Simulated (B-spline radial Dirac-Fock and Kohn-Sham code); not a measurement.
**U²⁺: L3-M45M45 lines in intermediate coupling**

System: the U²⁺ ion, configuration [Rn] 5f4.

The run's input, task.json:

```json
{"items": [{
  "Z": 92,
  "q": 2,
  "cfg": [[1, 0, 2], [2, 0, 2], [2, 1, 6], [3, 0, 2], [3, 1, 6], [3, 2, 10], [4, 0, 2], [4, 1, 6], [4, 2, 10], [4, 3, 14], [5, 0, 2], [5, 1, 6], [5, 2, 10], [5, 3, 4], [6, 0, 2], [6, 1, 6]],
  "A": 238,
  "rrms": 5.8571,
  "do": ["binding", "quiet", "double"]
}]}
```

Run with: `python xray_run.py task.json out`

Method: Dirac-Fock (average of configuration) total-energy differences with a finite nucleus, the Breit interaction including its frequency dependence, and self-energy and vacuum-polarisation corrections. Computed with a radial finite-basis atomic code. The two-hole levels come from diagonalising the Coulomb interaction among the jj configurations; intensities are independent-particle Coulomb rates. Kinetic energies are from the vacuum level. The model has no electron correlation. Open outer shells are spectators and are not coupled to the holes.

| kinetic energy (eV) | J | leading jj holes (weight) | leading LS term (weight) | intensity (%) |
| --- | --- | --- | --- | --- |
| 9565.2 | 0 | M4M4 (1.00) | ³P0 (0.55) | 0.5 |
| 9595.6 | 2 | M4M4 (1.00) | ³F2 (0.64) | 2.7 |
| 9760.4 | 4 | M4M5 (1.00) | ¹G4 (0.84) | 47.3 |
| 9761.6 | 1 | M4M5 (1.00) | ³P1 (1.00) | 0.5 |
| 9767.3 | 2 | M4M5 (1.00) | ³P2 (0.51) | 6.1 |
| 9779.7 | 3 | M4M5 (1.00) | ³F3 (1.00) | 8.0 |
| 9916.6 | 0 | M5M5 (1.00) | ¹S0 (0.55) | 1.5 |
| 9942.5 | 2 | M5M5 (1.00) | ¹D2 (0.49) | 7.9 |
| 9953.3 | 4 | M5M5 (1.00) | ³F4 (0.84) | 25.6 |

The strongest line, by its leading LS label ¹G4, lies at 9760.4 eV. The mean weight of the leading component is 1.00 in jj and 0.71 in LS coupling, so jj labels describe these levels better.
